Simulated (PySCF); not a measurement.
Caution: the highest occupied level lies above zero, a sign of self-interaction error and of too few diffuse functions.

Cartesian coordinates (Å):
SMILES: [BH-]C=O
```xyz
5

B      0.9302    -0.4430    -0.0001
C     -0.5334    -0.0456     0.0545
O     -1.0208     1.1025    -0.1141
H      1.8986     0.2476    -0.2116
H     -1.2747    -0.8616     0.2713
```
Charge -1, spin multiplicity 3.

**Question.** What highest occupied spin orbital and total energy does PBE0-D3(BJ)/def2-TZVPD in PySCF give?

**Answer.** 
```yaml
highest_occupied_spin_orbital: 0.16 eV
total_energy: -3787.76 eV
```
